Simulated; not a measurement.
Reactions of `O[SiH2]O[SiH]1C=C1`.

Computed with an electronic-structure code on PBE0-D4/def2-TZVP structures; ΔE is electronic, products minus reactants. CBS: MP2 limit from def2 TZ/QZ plus the TZ coupled-cluster correction, frozen cores. This one scheme is used for every species. DFT in def2-TZVPP. B3LYP here is the variant with VWN-RPA as its local correlation; programs differ in this. For As, Br outer-core shells are correlated without core-valence functions, which leaves a few kJ/mol of doubt a bond. Scalar relativity is left out up to krypton. Each species was taken in one conformer, which may not be the lowest.

```json
{"reaction": "`O[SiH2]O[SiH]1C=C1` + CH₄ → `C[SiH]1C=C1` + `O[SiH2]O`", "r2SCAN-D4 (eV)": "1.23", "PBE0-D4 (eV)": "1.15", "B3LYP-D4 (eV)": "1.27", "B2PLYP (eV)": "1.25", "CCSD(T)/CBS(def2) (eV)": "1.23"}
{"reaction": "`O[SiH2]O[SiH]1C=C1` + `FBBr` → `O[SiH2]B(F)Br` + `O[SiH]1C=C1`", "r2SCAN-D4 (eV)": "1.46", "PBE0-D4 (eV)": "1.37", "B3LYP-D4 (eV)": "1.51", "B2PLYP (eV)": "1.56", "CCSD(T)/CBS(def2) (eV)": "1.52"}
{"reaction": "`O[SiH2]O[SiH]1C=C1` + `[AsH3]` → `O[SiH2][AsH2]` + `O[SiH]1C=C1`", "r2SCAN-D4 (eV)": "0.99", "PBE0-D4 (eV)": "0.89", "B3LYP-D4 (eV)": "1.04", "B2PLYP (eV)": "1.05", "CCSD(T)/CBS(def2) (eV)": "1.01"}
{"reaction": "`O[SiH2]O[SiH]1C=C1` + H₂S → `S[SiH]1C=C1` + `O[SiH2]O`", "r2SCAN-D4 (eV)": "0.49", "PBE0-D4 (eV)": "0.43", "B3LYP-D4 (eV)": "0.56", "B2PLYP (eV)": "0.55", "CCSD(T)/CBS(def2) (eV)": "0.53"}
{"reaction": "`O[SiH2]O[SiH]1C=C1` → `O[SiH](O)C#C[SiH3]`", "r2SCAN-D4 (eV)": "0.51", "PBE0-D4 (eV)": "0.56", "B3LYP-D4 (eV)": "0.38", "B2PLYP (eV)": "0.33", "CCSD(T)/CBS(def2) (eV)": "0.38"}
{"reaction": "`O[SiH2]O[SiH]1C=C1` + `F[Si](S)(Cl)Cl` → `O[SiH2]S[Si](F)(Cl)Cl` + `O[SiH]1C=C1`", "r2SCAN-D4 (eV)": "0.42", "PBE0-D4 (eV)": "0.35", "B3LYP-D4 (eV)": "0.48", "B2PLYP (eV)": "0.54", "CCSD(T)/CBS(def2) (eV)": "0.47"}
{"reaction": "`O[SiH2]O[SiH]1C=C1` → `O=C1C[SiH]1[SiH2]O`", "r2SCAN-D4 (eV)": "2.71", "PBE0-D4 (eV)": "2.58", "B3LYP-D4 (eV)": "2.77", "B2PLYP (eV)": "2.92", "CCSD(T)/CBS(def2) (eV)": "3.01"}
{"reaction": "`O[SiH2]O[SiH]1C=C1` + `N[Si](O)(O)O` → `O[SiH2]N[Si](O)(O)O` + `O[SiH]1C=C1`", "r2SCAN-D4 (eV)": "0.42", "PBE0-D4 (eV)": "0.39", "B3LYP-D4 (eV)": "0.45", "B2PLYP (eV)": "0.48", "CCSD(T)/CBS(def2) (eV)": "0.44"}
{"reaction": "`O[SiH2]O[SiH]1C=C1` + `CN[SiH3]` → `CN([SiH3])[SiH2]O` + `O[SiH]1C=C1`", "r2SCAN-D4 (eV)": "0.52", "PBE0-D4 (eV)": "0.47", "B3LYP-D4 (eV)": "0.54", "B2PLYP (eV)": "0.56", "CCSD(T)/CBS(def2) (eV)": "0.50"}
{"reaction": "`O[SiH2]O[SiH]1C=C1` → `O[Si]1([SiH3])C=CO1`", "r2SCAN-D4 (eV)": "0.94", "PBE0-D4 (eV)": "0.80", "B3LYP-D4 (eV)": "0.99", "B2PLYP (eV)": "1.07", "CCSD(T)/CBS(def2) (eV)": "1.08"}
```

Largest T1 diagnostic: 0.017, for `O=C1C[SiH]1[SiH2]O`.

Wall times of runs on species here (3 to 14 atoms): PBE0-D4/def2-TZVPP single point (20 runs), 0.25 to 10 s each on 2 to 4 threads, plus one NVIDIA H100 GPU for 4 of the runs; r2SCAN-D4/def2-TZVPP single point (20 runs), 0.45 to 12 s each on 2 to 4 threads, plus one NVIDIA H100 GPU for 4 of the runs; CCSD(T)/def2-TZVPP single point (20 runs), 0.3 s to 6 min each on 2 to 4 threads, plus one NVIDIA H100 GPU for 5 of the runs; PBE0-D4/def2-TZVP vibrational analysis (13 runs), 1.7 s to 2.8 min each on 2 to 4 threads, plus one NVIDIA H100 GPU for one of the runs. They ran on various AMD EPYC and Arm Neoverse processors (where recorded). Some hosts and some GPUs were shared with other jobs. The program was a development build.
